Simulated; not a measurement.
Values are calculated unless marked as measured or tabulated.
All-electron atom: Pu LV in [Kr] 4d4. Level of theory: Dirac Kohn-Sham, PBE, spin-unpolarised, spherical densities, point nucleus; open shells fill j = l - 1/2 first (a radial shooting solver on a logarithmic mesh with Libxc functionals).

Normalised radial functions P(r) = r R(r) (large component), r in bohr:

```
   r/bohr * 4d3/2 (the largest magnitude, 2.11, reaches the edge; | marks zero)
 0.001983                             *
 0.002521                             *
 0.003179                             *
 0.004042                             *
 0.005138                             *
 0.006531                             *
 0.008237                             *
  0.01047                             |*
  0.01331                             |*
  0.01692                             | *
  0.02151                             |  *
  0.02713                             |    *
  0.03449                             |      *
  0.04384                             |         *
  0.05574                             |             *
  0.07029                             |                *
  0.08936                             |                *
   0.1136                             |            *
   0.1444                             |  *
   0.1836                  *          |
   0.2315      *                      |
   0.2943  *                          |
   0.3741        *                    |
   0.4756                  *          |
   0.5998                         *   |
   0.7625                            *|
   0.9694                             *
```

4d3/2: eigenvalue -3255.4 eV, 1 radial node at r = 0.151 bohr, <r> = 0.294 bohr, 90 % of the charge inside 0.429 bohr.

Cost: the run behind this took 0.11 s of wall time on one thread (processor not recorded).
